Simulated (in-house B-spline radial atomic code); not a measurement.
Configurations of Bk8+, with energies counted from [Xe] 4f14 5d10 5f6 6s2 6p3. Level of theory: Dirac-Hartree-Fock, average of configuration, Fermi nucleus of rms radius 5.81532 fm; calculated with a radial B-spline atomic code at the basis-set limit. Energies include first-order Breit, QED and recoil terms.

Occupations are held fixed; configurations that lie above the ionisation limit could autoionise.

```json
{"configuration": "[Xe] 4f14 5d10 5f6 6s2 6p2 6g1", "E - E(ref) (eV)": "97.182", "highest orbital": "6g7/2", "its <r> (bohr)": "4.321"}
{"configuration": "[Xe] 4f14 5d10 5f6 6s2 6p2 10s1", "E - E(ref) (eV)": "105.9", "highest orbital": "10s1/2", "its <r> (bohr)": "7.696"}
{"configuration": "[Xe] 4f14 5d10 5f6 6s2 6p2 8g1", "E - E(ref) (eV)": "111.51", "highest orbital": "8g7/2", "its <r> (bohr)": "8.737"}
{"configuration": "[Xe] 4f14 5d10 5f6 6s2 6p2 10g1", "E - E(ref) (eV)": "118.22", "highest orbital": "10g7/2", "its <r> (bohr)": "14.52"}
{"configuration": "[Xe] 4f14 5d9 5f6 6s2 6p3 8s1", "E - E(ref) (eV)": "201.2", "highest orbital": "8s1/2", "its <r> (bohr)": "3.803"}
{"configuration": "[Xe] 4f14 5d9 5f6 6s2 6p3 10g1", "E - E(ref) (eV)": "238.54", "highest orbital": "10g7/2", "its <r> (bohr)": "14.39"}
```

**Question.** Order these further configurations by energy, lowest first.
A. [Xe] 4f14 5d10 5f6 6s2 6p2 9g1
B. [Xe] 4f14 5d10 5f5 6s2 6p3 10s1
C. [Xe] 4f14 5d9 5f6 6s2 6p3 10s1
D. [Xe] 4f14 5d10 5f6 6s2 6p2 7s1
E. [Xe] 4f14 5d9 5f6 6s2 6p3 8g1

**Answer.** D (50.122 eV), B (95.349 eV), A (115.42 eV), C (226.2 eV), E (231.74 eV).

**Question.** How far above the reference does [Xe] 4f14 5d9 5f6 6s2 6p3 9s1 lie?

**Answer.** 217.01 eV; its least bound orbital is 9s1/2 with <r> = 5.567 bohr.

**Question.** How far above the reference does [Xe] 4f14 5d9 5f6 6s2 6p4 lie?

**Answer.** 117.96 eV; its least bound orbital is 5f7/2 with <r> = 1.006 bohr.

Time and hardware: 14 timed runs behind this took 1.3 to 2 s of wall time each (median 1.6 s), on one thread (processor not recorded).
